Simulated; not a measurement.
Abridged output of a molecular run:

```
Functional definition: HF
1427 factors; integrals over basis functions are off by at most 1.4e-3 eV
mean field evaluation 1: about -13912.0303 eV, gradient 4.9e1 eV
mean field evaluation 2: about -13912.0383 eV, gradient 4.9e1 eV
mean field evaluation 4: about -13917.3776 eV, gradient 4.3e0 eV
mean field evaluation 8: about -13917.4324 eV, gradient 2.0e-4 eV
mean field -13917.43242775 eV, -511.4562081455 hartree, gradient 2.1e-6 eV, S^2 0.000000; 0 other end points of the search recorded, 0 dependent functions left out
10 core orbitals not correlated: weight in the atoms' cores, before any rotation towards them, 1.000 or more for the frozen orbitals, at most 0.000 for the correlated occupied ones
reference -13917.43242775 eV, -511.4562081455 hartree; 19, 19 occupied and 114, 114 virtual orbitals, 1427 factors
second order -24.23935901 eV of doubles, -0.00000000 eV of singles
cycle   1  -25.34975739 eV  change    -1.1e0 eV  update   1.0e-1
cycle   2  -25.94070510 eV  change   -5.9e-1 eV  update   2.9e-2
cycle   3  -26.06886946 eV  change   -1.3e-1 eV  update   1.3e-2
cycle   4  -26.06815836 eV  change    7.1e-4 eV  update   3.0e-3
cycle   5  -26.06790954 eV  change    2.5e-4 eV  update   1.2e-3
cycle   6  -26.06809127 eV  change   -1.8e-4 eV  update   3.5e-4
cycle   7  -26.06794986 eV  change    1.4e-4 eV  update   1.3e-4
cycle   8  -26.06791631 eV  change    3.4e-5 eV  update   4.0e-5
perturbative correction -0.61877385 eV, -0.0227395197 hartree
Total energy: -13944.11911792 eV, -512.4369259201 hartree
```

Its atoms:

Cartesian coordinates in Å:
```
C 2.297 -0.283 0.084
O 1.110 -0.116 0.858
Al -0.755 -0.085 0.152
C -0.526 -0.554 -1.742
C -1.526 1.650 0.647
O -1.015 -1.426 1.250
H 3.164 -0.311 0.746
H 2.249 -1.192 -0.518
H 2.373 0.579 -0.574
H 0.947 -0.876 1.444
H 0.059 0.187 -2.299
H -1.500 -0.610 -2.241
H -0.047 -1.528 -1.885
H -1.070 2.473 0.085
H -2.600 1.689 0.435
H -1.401 1.874 1.711
H -1.757 -1.472 1.849
```

Problem. Which basis set was used?
A. def2-TZVPP
B. cc-pV(Q+d)Z
C. def2-SVP
D. def2-TZVPPD

Solution. C. It gives 143 functions.

Problem. Write the keys of the input that set method, charge and spin (a neutral closed shell needs none for the last two).

Solution. 
```yaml
correlation: {method: ccsd_t}
```

Wall time of a run on this molecule (17 atoms): CCSD(T)/def2-SVP single point, 22 s. It ran on 4 threads of Arm Neoverse V2. The host was shared, and the program was a development build.
